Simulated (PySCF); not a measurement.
C2H2N3, SMILES C1=NC=N[N]1 (connectivity only; charge and spin as stated), charge -1, multiplicity 1. Heavy atoms are numbered as in [CH:1]1=[N:5][N:4][CH:3]=[N:2]1. Hydrogens are named by the atom that carries them.

Geometry optimised at PBE0-D3(BJ)/def2-SVPD. The multiplicity is an assumed one; other spin states were not compared. The isomer is the one that the SMILES or the coordinates give; other isomers of the formula were not compared.

Computed with M06-2X/def2-SVPD (PySCF).

Mulliken values depend strongly on the basis, most of all with diffuse functions as here. ESP charges are fitted to the potential on shells at 1.4 to 2.0 van der Waals radii. Atomic charges (e), one atom of each kind:

| atom | ESP fit | Mulliken | IAO | meta-Löwdin |
|---|---|---|---|---|
| C1 (CH) | 0.60 | 0.65 | ___ | -0.02 |
| N2 | -0.90 | -0.62 | ___ | -0.43 |
| N4 | -0.56 | -0.44 | ___ | -0.32 |
| H on C1 | -0.09 | -0.40 | ___ | 0.06 |

Task: Some entries are withheld; supply them. (Estimate from the structure and the level; the computed values follow.)

Result: 
- C1 (CH), IAO: -0.02
- N2, IAO: -0.47
- N4, IAO: -0.34
- H on C1, IAO: 0.10
